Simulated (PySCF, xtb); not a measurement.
C₃H₇BN₂, SMILES NB1C=CCN1.

The structure is a stationary point at ωB97X-D3(BJ)/def2-SVP. The structure was generated by enumeration, and PubChem lists no compound with its InChIKey, so it may never have been made. One conformer was computed; it need not be the lowest.

The numbers are results of PySCF with IEF-PCM-PBE0/def2-SVP, not measurements.

The values are the electrostatic part of the solvation free energy, E(continuum) − E(gas) at the gas-phase geometry, in a cavity of scaled van der Waals radii (PySCF's table); cavitation and dispersion terms are not included. In vacuum the orbital gap is 6.65 eV. The dipole moment in vacuum is 1.31 D.

```tsv
solvent	ε	ΔG(elec) (kcal/mol)	dipole (D)	gap (eV)
water	78.36	-5.1	1.63	6.51
N,N-dimethylformamide	37.22	-5.0	1.62	6.51
dichloromethane	8.93	-4.3	1.58	6.53
```

For comparison, GFN2-xTB/ALPB(water) (xtb, at the GFN2-xTB geometry, all terms of that model) gives -3.5 kcal/mol.
